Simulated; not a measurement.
Results of a calculation; reference values are marked as such.
All-electron atom: Ds39+ in [Kr] 4d10 4f14 5s2 5p(1/2: 2, 3/2: 3) 5d(3/2: 4, 5/2: 0) (not the ground configuration).

Code: a radial shooting solver on a logarithmic mesh with Libxc functionals. Model: Dirac Kohn-Sham, PBE, spin-unpolarised, spherical densities, finite nucleus; Fermi nuclear charge, rms radius 6.05 fm (estimated from 0.836 A^(1/3) + 0.57 fm).

Energy parts (hartree):
total: -44312.8590
kinetic: 62274.2255
electron-nucleus: -118180.5081
Hartree: 12213.8723
exchange-correlation: -620.4487

Orbitals (lengths in bohr, moments of r in powers of bohr; <r^-3> diverges for s and p1/2; r(max) is where P^2 peaks; r(90%) holds 90 % of the orbital's charge):
orbital	occ.	eigenvalue (hartree)	r(max)	r(90%)	<r^-3>	<1/r>	small-component weight
1s1/2	2	-6744.686	0.005544	0.0193	-	177.5	1.96e-01
2s1/2	2	-1397.126	0.03588	0.0673	-	47.26	4.83e-02
2p1/2	2	-1361.975	0.02368	0.0569	-	47.81	4.89e-02
2p3/2	4	-1002.349	0.03533	0.0743	69100	28.14	3.74e-02
3s1/2	2	-407.5520	0.1030	0.164	-	16.66	1.70e-02
3p1/2	2	-390.3619	0.09378	0.156	-	16.70	1.71e-02
3p3/2	4	-303.5459	0.1163	0.188	18690	11.46	1.36e-02
3d3/2	4	-276.5166	0.08805	0.166	3382	11.36	1.35e-02
3d5/2	6	-261.3109	0.09362	0.174	2287	10.55	1.28e-02
4s1/2	2	-148.1109	0.2273	0.337	-	7.151	6.67e-03
4p1/2	2	-139.7397	0.2215	0.335	-	7.080	6.60e-03
4p3/2	4	-114.7419	0.2623	0.391	5553	5.298	5.31e-03
4d3/2	4	-101.6762	0.2479	0.387	985.8	5.139	5.09e-03
4d5/2	6	-97.50316	0.2584	0.402	644.5	4.852	4.82e-03
4f5/2	6	-80.48197	0.2106	0.381	176.6	4.650	4.48e-03
4f7/2	8	-79.23696	0.2150	0.388	160.7	4.543	4.37e-03
5s1/2	2	-69.22963	0.4441	0.625	-	3.483	2.78e-03
5p1/2	2	-65.38325	0.4467	0.635	-	3.405	2.70e-03
5p3/2	3	-57.10640	0.5133	0.719	1912	2.757	2.28e-03
5d3/2	4	-51.23320	0.5210	0.743	330.0	2.624	2.12e-03
5d5/2	0	-49.84679	0.5377	0.763	217.5	2.520	2.04e-03

The highest occupied level is 5d3/2 at -1394.1 eV. Summed over all electrons, <r^2> = 5.775 bohr^2, which gives a Langevin (diamagnetic) susceptibility term of -4.57 x 10^-6 cm^3/mol.

Time and hardware: the run behind this took 0.11 s of wall time on one thread (processor not recorded).
